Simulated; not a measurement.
`C#CC[SeH]` + CH₄ → `C[SeH]` + `C#CC`  (formal exchange of groups at the Se–C bond)

Computed with an electronic-structure code on PBE0-D4/def2-TZVP structures; ΔE is electronic, products minus reactants. CCSD(T)/CBS adds triple-zeta CCSD(T) − MP2 to the extrapolated MP2 energy (def2 sets, frozen cores). This one scheme is used for every species. DFT in def2-TZVPP. B3LYP here is the variant with VWN-RPA as its local correlation; programs differ in this. HSE06 is defined as in plane-wave codes. For Se outer-core shells are correlated without core-valence functions, which leaves a few kJ/mol of doubt a bond. Scalar relativity is left out up to krypton. One conformer a species, not always the lowest.

`C#CC[SeH]`:

Cartesian coordinates in Å:
```
C -1.906 -0.424 -0.830
C -0.875 -0.012 -0.376
C 0.371 0.461 0.173
Se 1.511 -1.090 0.612
H -2.824 -0.782 -1.233
H 0.202 1.031 1.086
H 0.902 1.082 -0.550
H 2.619 -0.265 1.118
```

CH₄:

Z-matrix (Å, degrees):
```
C
H 1 1.090
H 1 1.090 2 109.5
H 1 1.090 2 109.5 3 -120.0
H 1 1.090 2 109.5 3 120.0
```

`C[SeH]`:

Z-matrix (Å, degrees):
```
C
Se 1 1.949
H 1 1.088 2 110.6
H 1 1.087 2 110.6 3 -123.3
H 1 1.089 2 106.0 3 118.4
H 2 1.468 1 95.4 3 61.7
```

`C#CC`:

Cartesian coordinates in Å:
```
C -0.450 1.044 1.264
C -0.132 0.307 0.372
C 0.251 -0.583 -0.706
H -0.731 1.698 2.055
H 1.312 -0.835 -0.644
H -0.320 -1.513 -0.664
H 0.070 -0.118 -1.678
```

```csv
level,ΔE (kJ/mol),difference from CCSD(T)/CBS
LDA (SPW92),-0.3,0.1
revPBE-D4,2.7,3.1
BLYP-D4,3.8,4.2
B97M-V,0.0,0.4
PBE0-D4,-1.4,-1.0
r2SCANh-D4,-1.1,-0.7
r2SCAN0-D4,-2.2,-1.8
HSE06-D4,-1.4,-1.0
BHLYP-D4,-1.1,-0.7
CAM-B3LYP-D4,-1.5,-1.1
ωB97X-V,-3.3,-2.9
ωB97M-V,-2.1,-1.7
B2PLYP,-1.0,-0.6
PBE-QIDH,-2.1,-1.7
revPBE,-2.5,-2.1
BLYP,-1.4,-1.0
r2SCAN,-1.1,-0.7
PBE0,-3.8,-3.4
B3LYP,-3.0,-2.6
r2SCANh,-1.9,-1.5
r2SCAN0,-3.1,-2.7
HSE06,-3.7,-3.3
BHLYP,-5.0,-4.6
CAM-B3LYP,-4.0,-3.6
LC-ωPBE,-6.0,-5.6
RPA@PBE/def2-TZVPP,0.3,0.7
HF/def2-SVP,-9.0,-8.6
MP2/def2-SVP,1.8,2.2
CCSD/def2-SVP,-2.1,-1.7
CCSD(T)/def2-SVP,-0.5,-0.1
HF/def2-TZVPP,-8.7,-8.3
MP2/def2-TZVPP,3.3,3.7
CCSD/def2-TZVPP,-1.8,-1.4
CCSD(T)/def2-TZVPP,0.1,0.5
HF/def2-QZVPP,-9.0,-8.6
MP2/def2-QZVPP,2.9,3.3
SCS-MP2/def2-QZVPP,0.9,1.3
HF/CBS(def2),-9.1,-8.7
MP2/CBS(def2),2.9,3.3
CCSD/CBS(def2),-2.3,-1.9
CCSD(T)/CBS,-0.4,0
```

Largest T1 diagnostic among the species: 0.011.

From BLYP to BHLYP (50 % exact exchange), in def2-TZVPP and without D4, ΔE moves by −3.6 kJ/mol. The D4 term adds +4.2 kJ/mol with B3LYP and +2.4 kJ/mol with PBE0; it sums over pairs of atoms, weighted by their polarisabilities, and B3LYP, whose exchange is more repulsive, gets the larger term.

CCSD(T)/CBS has its own doubt, a few kJ/mol and more with outer-core shells, so smaller differences from it don't rank the levels.

Wall-clock times of runs on species here (5 to 8 atoms): CCSD(T)/def2-SVP single point (4 runs), 0.2 to 6 s each; PBE0-D4/def2-TZVPP single point (4 runs), 0.25 to 3.7 s each; B3LYP-D4/def2-TZVPP single point (4 runs), 0.4 to 5.5 s each; wB97X-V/def2-TZVPP single point (4 runs), 0.75 to 9.5 s each; wB97M-V/def2-TZVPP single point (4 runs), 0.9 to 14 s each; PBE0-D4/def2-TZVP vibrational analysis (4 runs), 1.7 s to 2.4 min each. They ran on 2 to 4 threads of Arm Neoverse V1 (where recorded). Some hosts were shared, and the program was a development build.
